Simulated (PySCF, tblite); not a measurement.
Isomers of C7H3F3. All values are computed: GFN2-xTB (tblite) harmonic vibrations without scaling, gas phase. Against measured fundamentals such values can be off by several per cent, at times by over 20. One conformer each.

Electronic energies: PBE0/pcSseg-1 single points on the GFN2-xTB geometries (PySCF, gas phase).

```
             SMILES  electronic energy, lowest = 0 (kJ/mol)
 C=C=C=CC#CC(F)(F)F                                    57.0
C#C/C=C/C#CC(F)(F)F                                    35.3
  C#CC#CCC(F)=C(F)F                                   110.3
C#CC(C#C)=CC(F)(F)F                                    54.3
C#CC#C/C=C/C(F)(F)F                                     0.0
C#C/C=C(/F)C#CC(F)F                                    94.0
  C#CCC#CC(F)=C(F)F                                   135.6
C#CC#C/C=C\C(F)(F)F                                    13.4
C#C/C=C(\F)C#CC(F)F                                    92.1
```

Q: How do GFN2-xTB zero-point energies change the relative energies?

A: 
| SMILES | ZPE (kJ/mol) | of it from modes above 1550 cm⁻¹ | electronic (kJ/mol) | with ZPE, lowest = 0 (kJ/mol) | lowest mode (cm⁻¹) | rings |
| --- | --- | --- | --- | --- | --- | --- |
| C#CC#C/C=C/C(F)(F)F | 190.5 | 94.0 | 0.0 | 0.0 | 38 | 0 |
| C#CC#C/C=C\C(F)(F)F | 191.1 | 94.0 | 13.4 | 14.0 | 27 | 0 |
| C#C/C=C/C#CC(F)(F)F | 190.3 | 94.0 | 35.3 | 35.1 | 7 | 0 |
| C#CC(C#C)=CC(F)(F)F | 189.5 | 96.0 | 54.3 | 53.3 | 32 | 0 |
| C=C=C=CC#CC(F)(F)F | 188.7 | 92.1 | 57.0 | 55.1 | 5 | 0 |
| C#C/C=C(\F)C#CC(F)F | 191.6 | 92.9 | 92.1 | 93.1 | 17 | 0 |
| C#C/C=C(/F)C#CC(F)F | 191.6 | 93.0 | 94.0 | 95.1 | 14 | 0 |
| C#CC#CCC(F)=C(F)F | 192.6 | 93.9 | 110.3 | 112.4 | 21 | 0 |
| C#CCC#CC(F)=C(F)F | 192.0 | 93.6 | 135.6 | 137.1 | 9i | 0 |

The zero-point energies span 3.9 kJ/mol, from `C=C=C=CC#CC(F)(F)F` to `C#CC#CCC(F)=C(F)F`. Slightly imaginary modes are left out of the zero-point energy: `C#CCC#CC(F)=C(F)F` 9.4i cm⁻¹. The order is unchanged.

Q: And how do the electronic energies of GFN2-xTB itself compare?

A: `C#CC#C/C=C/C(F)(F)F` 0.0; `C#CC#C/C=C\C(F)(F)F` 2.7; `C#C/C=C/C#CC(F)(F)F` 19.4; `C#CC(C#C)=CC(F)(F)F` 25.4; `C=C=C=CC#CC(F)(F)F` 43.8; `C#C/C=C(\F)C#CC(F)F` 43.7; `C#C/C=C(/F)C#CC(F)F` 40.0; `C#CC#CCC(F)=C(F)F` 49.1; `C#CCC#CC(F)=C(F)F` 56.3 kJ/mol, lowest = 0. Against the energies above, taken from the same isomer `C#CC#C/C=C/C(F)(F)F`, the largest difference is 79.3 kJ/mol.

Q: What do entropy and thermal enthalpy add at 298.15 K and 1 bar (rigid rotor, harmonic oscillator, one conformer each)?

A: 
| SMILES | point group | symmetry number | S (J/(mol K)) | H − H(0) (kJ/mol) | ZPE + H − H(0) − TS (kJ/mol) |
| --- | --- | --- | --- | --- | --- |
| C#CC#C/C=C/C(F)(F)F | Cs | 1 | 429.7 | 29.93 | 92.4 |
| C#CC#C/C=C\C(F)(F)F | Cs | 1 | 425.3 | 29.41 | 93.7 |
| C#CC(C#C)=CC(F)(F)F | Cs | 1 | 422.3 | 29.62 | 93.2 |

Not tabulated: `C#C/C=C/C#CC(F)(F)F` (lowest mode only 7 cm⁻¹); `C=C=C=CC#CC(F)(F)F` (lowest mode only 5 cm⁻¹); `C#C/C=C(\F)C#CC(F)F` (lowest mode only 16 cm⁻¹); `C#C/C=C(/F)C#CC(F)F` (lowest mode only 14 cm⁻¹); `C#CC#CCC(F)=C(F)F` (lowest mode only 21 cm⁻¹); `C#CCC#CC(F)=C(F)F` (lowest mode only 9i cm⁻¹).

Wall time of the runs with 13 atoms in the input, where recorded: PBE0/pcSseg-1 NMR shielding in PySCF (9 runs), 18 to 59 s each. They ran on one thread of Arm Neoverse N1 or Intel Xeon 6975P-C (where recorded). Each time covers all that its run computed. Some hosts were shared with other jobs.
